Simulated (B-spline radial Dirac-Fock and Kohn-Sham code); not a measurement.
## Muonic X-ray lines of ²⁹⁵Og

Nucleus: ²⁹⁵Og, Gaussian distribution, rms radius 6.1352 fm (empirical formula).

Input file task.json (cfg lists n, l and occupation; rrms is the nuclear radius in fm):

```json
{"items": [{
  "Z": 118,
  "q": 0,
  "cfg": [[1, 0, 2], [2, 0, 2], [2, 1, 6], [3, 0, 2], [3, 1, 6], [3, 2, 10], [4, 0, 2], [4, 1, 6], [4, 2, 10], [4, 3, 14], [5, 0, 2], [5, 1, 6], [5, 2, 10], [5, 3, 14], [6, 0, 2], [6, 1, 6], [6, 2, 10], [7, 0, 2], [7, 1, 6]],
  "A": 295,
  "rrms": 6.1352,
  "do": "muonic",
  "nuclei": [[295, 295.216178, 6.1352, "empirical formula", "gauss"]]
}]}
```

Run with: `python xray2_run.py task.json out`

These are calculated numbers from a radial B-spline solver; the model is the Dirac equation of a negative muon with reduced mass in the field of a spherical finite nucleus, with the Uehling potential to all orders; nuclear polarisation, deformation, hyperfine structure, self-energy, higher-order vacuum polarisation, relativistic recoil and electron screening are left out. For strongly deformed nuclei the low levels mix with nuclear rotations, which this model lacks.

```tsv
transition	energy (keV)	point nucleus, no QED (keV)
2p3/2 → 1s1/2	8446	41630
2p1/2 → 1s1/2	8041	38020
3p3/2 → 1s1/2	13180	47270
3d5/2 → 2p3/2	4451	5846
3d3/2 → 2p1/2	4697	9243
4f7/2 → 3d5/2	1942	1968
4f5/2 → 3d3/2	2060	2134
5g9/2 → 4f7/2	903.3	898.3
6h11/2 → 5g9/2	487.0	484.7
```

The 2p fine-structure splitting is 405.2 keV, and 2s lies 2567 keV above 2p1/2.
